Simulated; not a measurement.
Correlation energies from several functionals, in hartree. Species: Pd34+ [Ne] 3s2; V22+ 1s1; B4+ 1s1; Hs+ [Rn] 5f14 6d5 7s2. All-electron calculation, non-relativistic Kohn-Sham, r2SCAN, spin-polarised, spherical densities, point nucleus; meta-GGA in the generalised Kohn-Sham scheme. Program: a radial shooting solver on a logarithmic mesh with Libxc functionals. Every spin shell is full or empty, so the densities are truly spherical. Functionals are evaluated on that one density, not self-consistently.

functional     Pd34+        V22+         B4+      Hs+
PW92         -1.4575   -0.061670   -0.040591  -11.619
Wigner      -0.66488           0           0  -5.7263
Chachiyo     -1.4468   -0.061357   -0.040165  -11.500
PBEsol      -0.60735  -0.0086812  -0.0087340  -7.8104
P86         -0.79889   -0.030058   0.0040604  -7.8586
AM05         -1.3173   -0.053761   -0.035437  -11.021
TPSS        -0.50786           0           0  -7.0178
r2SCAN      -0.52853           0           0  -7.0890
B95         -0.79926           0           0  -8.7946

Timing: 4 timed runs behind this took 0.06 to 0.38 s of wall time each, on one thread (processor not recorded).
